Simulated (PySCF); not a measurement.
Ga(H)(Cl)2(SH2) (Cl2GaH3S), SMILES S.[GaH]([Cl])[Cl] (of its parts, which are bonded in the computed structure), neutral, multiplicity 1. Atoms are numbered in the order given.

```xyz
7

Ga     0.5977    -0.3271     0.0000
H      2.1432    -0.2914     0.0000
Cl    -0.4997    -0.8371     1.8098
Cl    -0.4997    -0.8371    -1.8098
S     -0.1051     2.1900     0.0000
H     -1.0003     1.9270     0.9820
H     -1.0003     1.9270    -0.9820
```

Geometry: r2SCAN-D4/def2-SVP. The structure was generated by enumeration; whether it is a known compound was not checked.

All values below come from PBE/pcSseg-1 (PySCF).

GIAO shieldings, no solvent; atoms alike by connectivity are averaged. δ = σ(ref) − σ: ¹H against TMS (σ = 31.49 ppm); ³⁵Cl against HCl (σ = 936.5 ppm); ³³S against H2S (σ = 706.5 ppm), references at their B3LYP-D3(BJ)/def2-TZVP geometries, non-relativistic (without spin–orbit terms, shifts of atoms bonded to Cl or Br come out too high).

| nucleus | atoms | count | δ (ppm) |
|---|---|---|---|
| ¹H | H2 | 1 | 5.92 |
| ¹H | H6, H7 | 2 | 3.45 |
| ³⁵Cl | Cl3, Cl4 | 2 | 118.1 |
| ³³S | S5 | 1 | 142.3 |
